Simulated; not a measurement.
Results of a calculation; reference values are marked as such.
Ca I, 20 electrons, occupied as [Ar] 4s2.

Code: a radial shooting solver on a logarithmic mesh with Libxc functionals. Model: scalar-relativistic Kohn-Sham, PBE, spin-polarised, spherical densities, point nucleus.

Energy parts (hartree):
total: -680.32517
kinetic: 684.94893
electron-nucleus: -1615.74771
Hartree: 286.45369
exchange-correlation: -35.98008

Orbitals (lengths in bohr, moments of r in powers of bohr; r(max) is where P^2 peaks; r(90%) holds 90 % of the orbital's charge):
| orbital | occ. | eigenvalue (hartree) | <r^2> | r(max) | r(90%) |
|---|---|---|---|---|---|
| 1s | 2 | -145.1381 | 0.007943 | 0.05028 | 0.137 |
| 2s | 2 | -15.22785 | 0.1572 | 0.2999 | 0.567 |
| 2p | 6 | -12.30141 | 0.1330 | 0.2466 | 0.541 |
| 3s | 2 | -1.73059 | 1.543 | 0.9938 | 1.73 |
| 3p | 6 | -1.02928 | 1.907 | 1.048 | 1.96 |
| 4s | 2 | -0.13841 | 18.55 | 3.398 | 6.02 |

The highest occupied level is 4s at -3.766 eV. For comparison, the ionisation energy in NIST's Atomic Spectra Database is 6.113 eV (measured). In exact Kohn-Sham theory the highest level is minus the ionisation energy, but local and semilocal functionals leave it too shallow, through self-interaction and a potential that decays too fast; potentials with the right tail come closer. Summed over all electrons, <r^2> = 52.76 bohr^2, which gives a Langevin (diamagnetic) susceptibility term of -41.8 x 10^-6 cm^3/mol.

Run time: the run behind this took 0.13 s of wall time on one thread (processor not recorded).
